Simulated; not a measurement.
The numbers below are computed, except where a source is named.
All-electron atom: the uranium ion U2+ in [Rn] 5f4. Code: a radial shooting solver on a logarithmic mesh with Libxc functionals. Model: scalar-relativistic Kohn-Sham, exchange-only PBE, spin-polarised, spherical densities, finite nucleus; open shells are filled with parallel spins first (spin-orbit coupling, left out, can overturn this in heavy ions); Fermi nuclear charge, rms radius 5.8571 fm.

Normalised radial functions P(r) = r R(r), r in bohr:

r            6s up    6p up    7s up
0.0005477   0.0440   0.0008   0.0166
0.0007543   0.0546   0.0013   0.0206
0.00103     0.0668   0.0022   0.0252
0.001419    0.0809   0.0037   0.0305
0.001939    0.0959   0.0060   0.0361
0.00267     0.1110   0.0099   0.0418
0.003647    0.1231   0.0161   0.0464
0.005023    0.1289   0.0262   0.0486
0.006862    0.1220   0.0412   0.0460
0.00945     0.0947   0.0635   0.0357
0.01291     0.0418   0.0926   0.0157
0.01778    -0.0394   0.1267  -0.0149
0.02429    -0.1290   0.1540  -0.0487
0.03345    -0.1901   0.1542  -0.0717
0.04569    -0.1606   0.0993  -0.0605
0.06293    -0.0037  -0.0261  -0.0013
0.08597     0.2021  -0.1700   0.0763
0.1184      0.2580  -0.2117   0.0970
0.1617      0.0070  -0.0397   0.0018
0.2227     -0.3392   0.2416  -0.1281
0.3043     -0.2591   0.2710  -0.0949
0.419       0.2915  -0.1060   0.1140
0.5771      0.5365  -0.4537   0.1938
0.7884     -0.0251  -0.2300  -0.0386
1.086      -0.8058   0.4286  -0.3029
1.483      -0.9686   0.8515  -0.2051
2.043      -0.5827   0.7557   0.2179
2.791      -0.1988   0.4019   0.5679
3.843      -0.0342   0.1250   0.5849
5.25       -0.0027   0.0213   0.3343
7.23       -0.0001   0.0014   0.0960
9.877      0.0000   0.0000   0.0127

6s up: eigenvalue -57.844 eV, 5 radial nodes at r = 0.0154, 0.0633, 0.163, 0.358, 0.781 bohr, <r> = 1.48 bohr, 90 % of the charge inside 2.11 bohr. 6p up: eigenvalue -33.766 eV, 4 radial nodes at r = 0.0595, 0.169, 0.390, 0.889 bohr, <r> = 1.84 bohr, 90 % of the charge inside 2.65 bohr. 7s up (empty): eigenvalue -14.136 eV, 6 radial nodes at r = 0.0154, 0.0632, 0.162, 0.356, 0.759, 1.76 bohr, <r> = 3.65 bohr, 90 % of the charge inside 5.18 bohr.

Timing: the calculation behind this needed 0.35 s of wall time on one thread (processor not recorded).
